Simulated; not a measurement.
Es36+, 63 electrons, occupied as [Kr] 4d10 4f14 5s2 5p1. All-electron calculation, non-relativistic Kohn-Sham, PBE, spin-polarised, spherical densities, point nucleus; open shells are filled with parallel spins first (spin-orbit coupling, left out, can overturn this in heavy ions); relativity is left out, which matters for an element this heavy. Program: a radial shooting solver on a logarithmic mesh with Libxc functionals.

X-ray form factor f0, the Fourier transform of the density (f0(0) = 63):

sin(theta)/lambda (1/angstrom)  f0 (electrons)
0.05                                    62.905
0.1                                     62.622
0.15                                    62.155
0.2                                     61.512
0.25                                    60.702
0.3                                     59.739
0.4                                     57.408
0.5                                     54.645
0.6                                     51.587
0.8                                     45.084
1                                       38.722
1.25                                    31.679
1.5                                     25.965
2                                       18.374

The calculation behind this took 0.24 s (wall time) on one thread (processor not recorded).
